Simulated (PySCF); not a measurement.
Spectrum to structure. Method: PySCF, TDDFT CAM-B3LYP/def2-SVPD, vertical, gas phase, core orbitals frozen in the response. Geometries: PBE0-D3(BJ)/def2-SVP, one conformer each. Relativistic effects are left out although some hold elements past zinc. The highest level found (9.06 eV, f 0.083 so far) is left out, since the window may have cut off a degenerate partner.

| state | E (eV) | f |
| --- | --- | --- |
| S1 | 7.91 | 0.072 |
| S2 | 7.92 | 0.073 |
| S3 | 8.27 | 0.0061 |
| S4 | 8.61 | 0.085 |
| S5 | 8.64 | 0.0001 |
| S6 | 8.70 | 0.015 |
| S7 | 8.70 | 0.014 |
| S8 | 8.78 | 0.107 |
| S9 | 8.79 | 0.105 |

Triplets computed (Tamm–Dancoff): 7.70, 7.70, 7.92 eV.

Task: Which structure fits?
A. `[CH3][GeH]([CH3])[CH3]`
B. `O=C1CCC1`
C. `C=CCC`
D. `N[CH2][GeH2][SH]`

Result: A. Its S1, at 7.91 eV, is the highest among the candidates; the nearest of the others has S1 at 7.29 eV. Löwdin shares by element: HOMO (one of a set within 0.03 eV) carbon 56%, germanium 22% (atoms not listed hold the other 22%); LUMO germanium 31%, carbon 28% (atoms not listed hold the other 41%). At the same level the other candidates give, for their lowest levels:
- `N[CH2][GeH2][SH]`: 5.69 eV (f 0.022); 6.18 eV (f 0.016); 6.28 eV (f 0.003); 6.60 eV (f 0.012); 6.84 eV (f 0.004); T1 5.26 eV; HOMO -8.15, LUMO 0.84 eV
- `C=CCC`: 7.29 eV (f 0.105); 7.43 eV (f 0.382); 7.85 eV (f 0.001); 8.09 eV (f 0.001); 8.12 eV (f 0.013); T1 4.37 eV; HOMO -8.74, LUMO 1.33 eV
- `O=C1CCC1`: 4.32 eV (f 0.000); 7.04 eV (f 0.038); 7.76 eV (f 0.002); 7.90 eV (f 0.001); 7.96 eV (f 0.015); T1 3.79 eV; HOMO -8.69, LUMO 0.44 eV

Time and hardware: 4 timed runs behind this (TDDFT CAM-B3LYP/def2-SVPD; inputs of 11 to 14 atoms) took 22 to 83 s of wall time each, on one thread of Arm Neoverse V1 or Arm Neoverse V2 (where recorded). Some hosts were shared with other jobs, which can slow a run.
